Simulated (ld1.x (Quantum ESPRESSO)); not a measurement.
Scattering properties, PAW potential for U (Z = 92)

U (Z = 92), PAW, made with ld1.x (Quantum ESPRESSO) 7.5 (PBE, scalar-relativistic). Core [Xe] 4f14 5d10, reference 5f3 6s2 6p6 6d1 7s2 7p0. Waves: 6s (bound): rcut 2.10, rcutus 2.60 bohr; 7s (bound): rcut 2.10, rcutus 2.60 bohr; 6p (bound): rcut 2.45, rcutus 3.35 bohr; 7p (bound, empty): rcut 2.45, rcutus 3.35 bohr; 6d (bound): rcut 2.00, rcutus 2.65 bohr; 6d channel at 0.25 Ry: rcut 2.00, rcutus 2.65 bohr; 5f (bound): rcut 1.40, rcutus 1.60 bohr; 5f channel at 0.05 Ry: rcut 1.40, rcutus 1.60 bohr. Local part: all-electron potential smoothed inside 3.10 bohr (lloc = -1). Core correction: Bessel-smoothed model core inside 1.60 bohr. Augmentation charge: PSQ, inside the norm-conserving radii.

The phase is arctan(r·u′/u) with u = r·R(r), unwrapped; energies in Ry, scanned from -6 to 5 Ry. A pole is an energy at which the radial function vanishes at the test radius. The pseudo phase is shifted by a multiple of π to meet the all-electron one at the reference energy, and phase errors are pseudo minus all-electron; the curves can meet again beyond the range given. Levels narrower than the energy grid can be missing from the lists of poles.

| channel | radius (bohr) | reference energy (Ry) | poles, all-electron | poles, pseudo | unbroken range about the reference energy with phases within 0.05 rad | phase error 1 Ry above the reference energy (rad) |
| --- | --- | --- | --- | --- | --- | --- |
| s | 3.66 | -0.31 | -3.50, 0.95 | -3.50, 0.94 | below 2.7 | -0.002 |
| p | 3.66 | -0.08 | -1.65, 2.15 | -1.65, -0.17, 0.61 | -0.1 to 0.0 | -0.466 |
| d | 3.66 | -0.17 | 0.30, 4.06 | 0.30, 4.14 | the whole range | -0.000 |
| f | 3.66 | -0.25 | -0.20, 2.54 | -0.20, 2.56 | below 3.9 | +0.000 |

The ghost test of this file was not conclusive. Its overlap operator is not positive definite in a basis up to 400 Ry (lowest eigenvalue s -0.15, p -91.93, d -2.74), so the file is unfit for use: the generalised eigenproblem breaks down once the basis is large enough, and its test numbers describe a broken file.

Phases in the s channel:

```tsv
E (Ry)	all-electron	pseudo
-6.00	1.452	1.452
-5.74	1.449	1.449
-5.48	1.446	1.446
-5.22	1.442	1.442
-4.96	1.438	1.438
-4.70	1.433	1.433
-4.44	1.428	1.428
-4.18	1.422	1.422
-3.92	1.414	1.414
-3.66	1.396	1.397
-3.40	-1.717	-1.723
-3.14	-1.738	-1.739
-2.88	-1.751	-1.751
-2.62	-1.764	-1.764
-2.36	-1.779	-1.779
-2.10	-1.797	-1.798
-1.84	-1.821	-1.822
-1.58	-1.854	-1.855
-1.32	-1.902	-1.902
-1.06	-1.979	-1.980
-0.80	-2.127	-2.128
-0.54	-2.497	-2.497
-0.28	-3.479	-3.479
-0.02	-4.226	-4.226
0.24	-4.485	-4.486
0.50	-4.604	-4.605
0.76	-4.674	-4.676
1.02	-4.724	-4.726
1.28	-4.764	-4.767
1.54	-4.802	-4.806
1.80	-4.841	-4.847
2.06	-4.888	-4.897
2.32	-4.951	-4.968
2.58	-5.051	-5.085
2.84	-5.249	-5.337
3.10	-5.776	-6.054
3.36	-6.822	-7.049
3.62	-7.355	-7.438
3.88	-7.552	-7.592
4.14	-7.650	-7.673
4.40	-7.708	-7.724
4.66	-7.747	-7.759
4.92	-7.776	-7.786
```

The calculation behind this needed 1.9 s of wall time on one thread (processor not recorded).
